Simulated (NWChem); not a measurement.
System: InAsH₅F; SMILES of its parts [AsH3].[F][InH2]

```xyz
8

In    -0.2115     1.1728     0.0000
H     -0.7205     1.5614     1.6063
H     -0.7205     1.5614    -1.6063
F      1.6941     0.4748     0.0000
As    -0.1211    -1.7418     0.0000
H      0.7862    -2.1963     1.1346
H      0.7862    -2.1963    -1.1346
H     -1.0212    -2.9892     0.0000
```
Atoms are numbered in this order, from 1.

Results from NWChem. Structure relaxed at the PBE-D3(BJ)/def2-SVP level. def2 effective core potentials on In; no spin-orbit coupling. Level B3LYP/def2-SVP: energy and gradient on several grids; changes count from the extra-fine grid, which is no exact limit either.

```tsv
grid	size of the energy change (μHa)	largest change of a gradient component (μHa/bohr)
xcoarse	3000	9000
coarse	200	1000
medium	40	200
fine	< 10	30
xfine	< 10	< 30
```
